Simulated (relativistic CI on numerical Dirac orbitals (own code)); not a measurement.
Ions with 23 electrons, Bi LXI to No LXXX

Computed by Dirac-Coulomb-Breit CI, KLI orbitals optimised for each configuration, model QED (radiative potential, 1s self-energy scaled to tabulated hydrogen-like ionisation energies), unscaled Slater integrals (own radial code, finite nucleus).

CI space (outside the closed core [Ne]): 3s2 3p6 3d5, 3s2 3p5 3d6, 3s 3p6 3d6, 3s2 3p6 3d4 4s, 3s2 3p6 3d4 4p, 3s2 3p6 3d3 4s2, 3s2 3p6 3d2 4s2 4p. Double excitations out of closed p, d and f shells are left out; levels of such configurations are missing from the list, as are those of other unlisted configurations, and high levels can miss mixing partners.

Energies above each ion's lowest level, in eV. Levels are followed by their leading LS label, which can pass from one level to another where the coupling changes.

```
       Ion  3s2 3p6 3d5 2D_5/2  3s2 3p6 3d5 6S_5/2  3s2 3p6 3d5 4G_7/2  3s2 3p6 3d5 2H_11/2  3s2 3p6 3d5 4D_3/2
    Bi LXI                   0              107.17              120.36               121.03              123.35
  At LXIII                   0              121.33              134.76               135.32              137.96
   Rn LXIV                   0               128.9              142.44               142.94              145.74
    Fr LXV                   0               136.8              150.45               150.89              153.86
   Ra LXVI                   0              145.04              158.81               159.18              162.33
  Ac LXVII                   0              153.63              167.52               167.82              171.15
 Th LXVIII                   ?                   ?                   ?                    ?                   ?
   Pa LXIX                   0              171.93              186.04               186.19               189.9
  Cm LXXIV                   0              224.58              239.24               238.95               243.7
   Bk LXXV                   0              236.38              251.16               250.76              255.74
  Cf LXXVI                   0              248.64              263.52               263.03              268.23
 Es LXXVII                   0              261.36              276.34               275.74              281.18
Fm LXXVIII                   0              274.56              289.64               288.93              294.61
  Md LXXIX                   0              288.24              303.42               302.61              308.53
   No LXXX                   0              302.42              317.71               316.77              322.95
```

Problem. Fill in the row of Th LXVIII.

Solution. 3s2 3p6 3d5 2D_5/2 0, 3s2 3p6 3d5 6S_5/2 162.59, 3s2 3p6 3d5 4G_7/2 176.6, 3s2 3p6 3d5 2H_11/2 176.82, 3s2 3p6 3d5 4D_3/2 180.34 (eV).

The lowest level keeps the configuration 3s2 3p6 3d5 and J = 5/2 throughout.

Between Z = 99 and 102 the energy of 3s2 3p6 3d5 6S_5/2 follows a local power law Z^4.9. For orientation: electrostatic splittings inside a shell grow about linearly with the screened charge, excitations that change n as its square, and fine structure as its fourth power; written in Z itself the exponents are larger, since the screened charge grows faster in proportion.

Run times: 15 timed runs behind this took 0.47 to 0.69 s of wall time each (median 0.55 s), on one thread of AMD EPYC 7R43 (Zen 3). The hosts were shared with other jobs.
